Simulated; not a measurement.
B$_{2}$Cl$_{3}$, charge +3, singlet, at a GFN2-xTB geometry of the parent state (a state made from the parent by changing its charge); MP2/cc-pVDZ.

Here is a job for the program.
Input:
```yaml
crystal:
  periodic: [false, false, false]
  atoms:
    - {symbol: Cl, position_ang: [2.49847408, -0.10345395, -0.02546910]}
    - {symbol: B, position_ang: [0.96574237, -0.36792660, -0.02108770]}
    - {symbol: B, position_ang: [-0.64549359, -0.30433388, -0.00477006]}
    - {symbol: Cl, position_ang: [-0.54010773, 1.47254949, 0.05522401]}
    - {symbol: Cl, position_ang: [-2.05255717, -1.17137187, -0.02214968]}
basis:
  gaussian:
    orbitals: cc-pVDZ
total_charge: 3
magnetization: {spin_polarized: false}
correlation: {method: mp2}
```

Output, abridged:

```
Functional definition: HF
848 factors; integrals over basis functions are off by at most 9.4e-4 eV
mean field evaluation 1: about -38803.8299 eV, gradient 2.5e1 eV
mean field evaluation 2: about -38804.6862 eV, gradient 2.5e1 eV
mean field evaluation 4: about -38807.1224 eV, gradient 4.0e0 eV
mean field evaluation 8: about -38807.2675 eV, gradient 9.8e-1 eV
mean field evaluation 16: about -38807.2776 eV, gradient 2.7e-6 eV
mean field evaluation 32: about -38804.0317 eV, gradient 1.9e1 eV
mean field evaluation 64: about -38805.8099 eV, gradient 2.0e-6 eV
mean field evaluation 96: about -38805.8099 eV, gradient 7.5e-4 eV
mean field evaluation 128: about -38805.8099 eV, gradient 2.1e-3 eV
mean field -38807.27762425 eV, -1426.1411481735 hartree, gradient 5.1e-6 eV, S^2 0.000000; 9 other end points of the search recorded, 0 dependent functions left out; unrestricted orbitals would lower it
unrestricted determinant -38810.51995214 eV, -1426.2603015260 hartree, S^2 1.0318
17 core orbitals not correlated
reference -38807.27762425 eV, -1426.1411481735 hartree; 12, 12 occupied and 53, 53 virtual orbitals, 848 factors
second order -16.29084910 eV of doubles, -0.00000000 eV of singles
Total energy: -38823.56847335 eV, -1426.7398258357 hartree
```
